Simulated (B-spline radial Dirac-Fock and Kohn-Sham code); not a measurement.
## Electron momentum distribution of No⁶⁺: Compton profiles

System: No⁶⁺, 1s2 2s2 2p6 3s2 3p6 3d10 4s2 4p6 4d10 4f14 5s2 5p6 5d10 5f10 6s2 6p6.

Input file task.json (cfg lists n, l and occupation; rrms is the nuclear radius in fm):

```json
{"items": [{
  "Z": 102,
  "q": 6,
  "cfg": [[1, 0, 2], [2, 0, 2], [2, 1, 6], [3, 0, 2], [3, 1, 6], [3, 2, 10], [4, 0, 2], [4, 1, 6], [4, 2, 10], [4, 3, 14], [5, 0, 2], [5, 1, 6], [5, 2, 10], [5, 3, 10], [6, 0, 2], [6, 1, 6]],
  "A": 259,
  "rrms": 5.8989,
  "do": ["scatter"],
  "s": [0.0, 0.05, 0.1, 0.15, 0.2, 0.25, 0.3, 0.35, 0.4, 0.45, 0.5, 0.6, 0.7, 0.8, 0.9, 1.0, 1.1, 1.2, 1.4, 1.6, 1.8, 2.0, 2.5, 3.0, 3.5, 4.0, 5.0, 6.0],
  "pz": [0, 0.1, 0.14, 0.21, 0.3, 0.43, 0.61, 0.88, 1.3, 1.8, 2.6, 3.8, 5.4, 7.8, 11.0, 16.0, 23.0, 33.0, 48.0, 69.0, 99.0],
  "hv_scatter": [2000, 8047.8, 10000, 17479.3, 30000, 200000, 500000, 1000000]
}]}
```

Run with: `python xray_run.py task.json out`

Method: the impulse approximation on relativistic Hartree-Fock (Dirac-Fock) wave functions, averaged over the configuration. Computed with a B-spline atomic structure program. pz is in atomic units of momentum; subshell profiles are per electron, for a selection of subshells; open shells are spread over both j values by their weights.

```
  pz   J total   J 3s1/2   J 3p3/2   J 4s1/2   J 6p3/2
0.88     7.751    0.0494    0.0333    0.0928     0.265
 1.3     6.893    0.0489    0.0333    0.0885     0.165
 1.8     5.987    0.0479    0.0333    0.0818    0.0654
 2.6     5.013    0.0459    0.0332    0.0684    0.0209
 3.8     3.681    0.0418    0.0329    0.0469    0.0165
 5.4     2.426    0.0351    0.0319    0.0245   0.00399
 7.8     1.672    0.0242    0.0287    0.0115   0.00214
  11     1.075    0.0125    0.0215    0.0104  0.000730
  16    0.5643   0.00474   0.00984   0.00489  0.000243
  23    0.2752   0.00378   0.00246   0.00111  0.000103
  33    0.1208   0.00240   0.00147  0.000874  1.80e-05
  48   0.04613  0.000450  0.000998  0.000180  1.41e-05
  69   0.01715  0.000115  0.000298  3.23e-05  4.53e-06
  99  0.006494  9.90e-05  5.12e-05  2.78e-05    < 1e-6
```

Task: What is the peak value J(0), and which subshell contributes most to it?

Result: J(0) = 8.555. The 6p3/2 subshell gives the largest part, 15 %.

Mean momentum ⟨p⟩ by subshell (a.u.): 1s1/2 138, 2s1/2 48.9, 2p1/2 62.8, 2p3/2 46.7, 3s1/2 23.7, 3p1/2 28.1, 3p3/2 23.3, 3d3/2 28.0, 3d5/2 26.7, 4s1/2 12.8, 4p1/2 14.4, 4p3/2 12.4, 4d3/2 14.1, 4d5/2 13.5, 4f5/2 15.0, 4f7/2 14.7, 5s1/2 6.66, 5p1/2 7.20, 5p3/2 6.27, 5d3/2 6.50, 5d5/2 6.24, 5f5/2 5.61, 5f7/2 5.48, 6s1/2 3.02, 6p1/2 3.14, 6p3/2 2.66.
